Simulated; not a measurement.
All-electron atom: Kr V in [Ar] 3d10 4s2 4p2. All-electron calculation, Dirac Kohn-Sham, PBEsol, spin-unpolarised, spherical densities, point nucleus; open shells are shared between the two j in proportion to 2j + 1; speed of light set to 102.777 atomic units (0.75 times the physical value, a model run). Program: a radial shooting solver on a logarithmic mesh with Libxc functionals.

Radial electron density D(r) = 4 pi r^2 rho(r):

```
   r/bohr * D(r) (the largest magnitude, 53.6, reaches the edge; | marks zero)
 0.003055 |   *
 0.003472 |    *
 0.003977 |      *
 0.004521 |       *
 0.005138 |         *
 0.005839 |           *
  0.00669 |             *
 0.007604 |                *
 0.008642 |                   *
 0.009901 |                       *
  0.01125 |                          *
  0.01279 |                              *
  0.01465 |                                  *
  0.01665 |                                      *
  0.01893 |                                         *
  0.02169 |                                            *
  0.02465 |                                             *
  0.02801 |                                              *
  0.03209 |                                             *
  0.03648 |                                            *
  0.04146 |                                          *
   0.0475 |                                       *
  0.05398 |                                      *
  0.06135 |                                     *
  0.07029 |                                       *
  0.07989 |                                          *
   0.0908 |                                              *
   0.1032 |                                                   *
   0.1182 |                                                      *
   0.1344 |                                                      *
   0.1527 |                                                   *
    0.175 |                                             *
   0.1989 |                                       *
    0.226 |                                 *
    0.259 |                              *
   0.2943 |                              *
   0.3345 |                                 *
   0.3832 |                                    *
   0.4356 |                                     *
    0.495 |                                   *
   0.5672 |                             *
   0.6446 |                       *
   0.7326 |                *
   0.8394 |          *
    0.954 |       *
    1.084 |     *
    1.242 |    *
    1.412 |   *
    1.605 |  *
    1.824 | *
    2.089 |*
    2.375 |*
    2.699 *
    3.092 *
    3.514 *
    3.994 *
    4.576 *
    5.201 *
```

D(r) has 3 maxima, at r = 0.0282, 0.128, 0.429 bohr, and minima at 0.0594, 0.272 bohr, inside which lie 2.09, 11.02 electrons.

Timing: the calculation behind this took 0.1 s of wall time on one thread (processor not recorded).
